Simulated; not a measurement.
Reactions of `NC[S][GeH3]`.

Computed with an electronic-structure code on PBE0-D4/def2-TZVP structures; ΔE is electronic, products minus reactants. CBS: MP2 limit from def2 TZ/QZ plus the TZ coupled-cluster correction, frozen cores. This one scheme is used for every species. Double bonds are as drawn, so ΔE can hold a change between cis and trans. Elements past krypton have def2 core potentials. For Ga, Ge, Te outer-core shells are correlated without core-valence functions, which leaves a few kJ/mol of doubt a bond. Scalar relativity is left out up to krypton. One conformer a species, not always the lowest. Close contacts that the SMILES don't draw, and that count in the energies: Ga···O 2.24 Å in `O[SiH2][CH2][GaH2]`; Ga···O 2.24 Å in `O[SiH]([GeH3])[CH2][GaH2]`.

Question: Order these by ΔE at CCSD(T)/CBS, lowest first. (An estimate is asked.)
A. `NC[S][GeH3]` + H₂Te → `[GeH3][TeH]` + `NCS`
B. `NC[S][GeH3]` + `N=CS` → `NC/N=C/S` + `[SH][GeH3]`
C. `NC[S][GeH3]` + `C=C(C)F` → `C/C(F)=[CH]/[GeH3]` + `NCS`
D. `NC[S][GeH3]` + `O[SiH2][CH2][GaH2]` → `O[SiH]([GeH3])[CH2][GaH2]` + `NCS`
E. `NC[S][GeH3]` + `CC#CO` → `CC#C[O][GeH3]` + `NCS`
F. `NC[S][GeH3]` + `N=CBO` → `OB/C=[N]/[GeH3]` + `NCS`

Answer: A (-2.4 kcal/mol), B (+0.3 kcal/mol), E (+4.6 kcal/mol), D (+9.9 kcal/mol), C (+14.6 kcal/mol), F (+16.7 kcal/mol).

Largest T1 diagnostic: 0.014, for `N=CBO`.

Wall-clock times of runs on species here: PBE0-D4/def2-TZVP vibrational analysis (12 runs), 1.5 s to 3.8 min each. They ran on 2 to 4 threads of various AMD EPYC, Arm Neoverse and Intel Xeon processors (where recorded), plus one NVIDIA H100 GPU for 2 of the runs. Some shared hosts and GPUs; development build.
